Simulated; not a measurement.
Trial structure: [TiI3]+ (intended: SMILES [I][Ti+]([I])[I]), bond Ti1-I2 stretched by 1.4 A.

```xyz
4

Ti    -0.1524     0.6248     0.8603
I     -2.3273    -2.3203    -0.8410
I      0.2829     2.2256    -1.1890
I      2.1969    -0.5300     1.1696
```
Charge +1, spin multiplicity 1.

Task: What does the optimisation end at, by PBE/def2-TZVP with def2 ECPs, restricted?

Result: After 8 energy evaluations the energy has fallen by 3.20 eV and the intended bonds are there. Against the start: Newly counted as bonds: Ti1–I2 (4.04 → 2.49 Å). The end point (C3v): minimum.

Final geometry:
```xyz
4

Ti    -0.2766     0.2010     0.4596
I     -1.6674    -1.6120    -0.5379
I      0.0152     2.0895    -1.1420
I      1.9290    -0.6785     1.2203
```

Bonds are judged by distance (1.2 times the sum of covalent radii, 1.32 for bridging hydrogen, 1.5 where pieces are held stiffly; atoms across a flat four-ring of two O, N, S or halogen bridges, and doubly bridged s-block atoms, are not joined).
